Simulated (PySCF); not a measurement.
C3H11AlO, triplet, geometry from GFN2-xTB (such geometries of metal compounds can be far from the true shape) (a higher spin typed on purpose: for a closed-shell molecule this is an excited state). Base run: DF-CAMB3LYP/6-31G* in PySCF.

The PySCF input:
```python
from pyscf import gto, scf, dft

mol = gto.Mole()
mol.atom = '''
    Al    0.058149   -0.688594   -0.144832
    C     1.270967    0.878045   -1.064865
    H     2.330773    0.747483   -0.896085
    H     0.947658    1.858684   -0.730408
    H     1.032544    0.738046   -2.111705
    C     1.499795   -0.217814    1.471345
    H     1.717035    0.808340    1.762916
    H     2.420585   -0.721530    1.191382
    H     1.041167   -0.752127    2.303607
    C    -1.490032   -0.300498   -1.496626
    H    -1.759232    0.740690   -1.720394
    H    -2.411210   -0.809938   -1.187494
    H    -1.201686   -0.755218   -2.449185
    O    -1.199801    0.406479    1.193259
    H    -1.971861    0.759030    0.741048
    H    -0.987683    0.928024    1.973936
'''
mol.basis = '6-31g*'
mol.charge = 0
mol.spin = 2
mol.verbose = 5
mol.build()

mf = dft.UKS(mol)
mf.xc = 'camb3lyp'
mf = mf.density_fit(auxbasis='def2-universal-jkfit')
mf.kernel()
```

Variants of this job, named by their change:

```json
[
 {"change": "base", "E (Eh)": "-438.32795", "HOMO (eV)": "-4.64", "dipole (D)": "4.56", "<S^2>": "2.011", "core-seconds (rough)": "20"},
 {"change": "functional = hf", "E (Eh)": "-436.63467", "HOMO (eV)": "-5.97", "dipole (D)": "4.65", "<S^2>": "2.042", "core-seconds (rough)": "2"},
 {"change": "functional = pbe; dispersion = d3zero", "E (Eh)": "-438.04015", "HOMO (eV)": "-2.59", "dipole (D)": "4.52", "<S^2>": "2.004", "core-seconds (rough)": "30"},
 {"change": "functional = m06", "E (Eh)": "-438.28524", "HOMO (eV)": "-3.27", "dipole (D)": "4.46", "<S^2>": "2.007", "core-seconds (rough)": "30"},
 {"change": "functional = pbe0; dispersion = d3bjm", "E (Eh)": "-438.10466", "HOMO (eV)": "-3.56", "dipole (D)": "4.56", "<S^2>": "2.009", "core-seconds (rough)": "30"},
 {"change": "functional = m062x", "E (Eh)": "-438.31053", "HOMO (eV)": "-4.34", "dipole (D)": "4.47", "<S^2>": "2.008", "core-seconds (rough)": "30"},
 {"change": "functional = b3lyp; dispersion = d3bjm", "E (Eh)": "-438.48972", "HOMO (eV)": "-3.30", "dipole (D)": "4.49", "<S^2>": "2.007", "core-seconds (rough)": "20"},
 {"change": "functional = pw91,pw91", "E (Eh)": "-438.32832", "HOMO (eV)": "-2.63", "dipole (D)": "4.50", "<S^2>": "2.004", "core-seconds (rough)": "30"},
 {"change": "functional = b3lyp; dispersion = d3zero", "E (Eh)": "-438.47348", "HOMO (eV)": "-3.30", "dipole (D)": "4.49", "<S^2>": "2.007", "core-seconds (rough)": "20"},
 {"change": "functional = x3lyp", "E (Eh)": "-438.32328", "HOMO (eV)": "-3.32", "dipole (D)": "4.50", "<S^2>": "2.008", "core-seconds (rough)": "20"},
 {"change": "functional = pbe0", "E (Eh)": "-438.08826", "HOMO (eV)": "-3.56", "dipole (D)": "4.56", "<S^2>": "2.009", "core-seconds (rough)": "20"},
 {"change": "functional = lc_wpbe", "E (Eh)": "-438.23532", "HOMO (eV)": "-5.95", "dipole (D)": "4.66", "<S^2>": "2.015", "core-seconds (rough)": "40"},
 {"change": "functional = lda,vwn", "E (Eh)": "-435.65490", "HOMO (eV)": "-2.54", "dipole (D)": "4.60", "<S^2>": "2.002", "core-seconds (rough)": "10"}
]
```

Total energies compare only within one method and basis.

Open shells are given as the SCF converged; they aren't shown to be the lowest states, and a large step between rows can be another state.
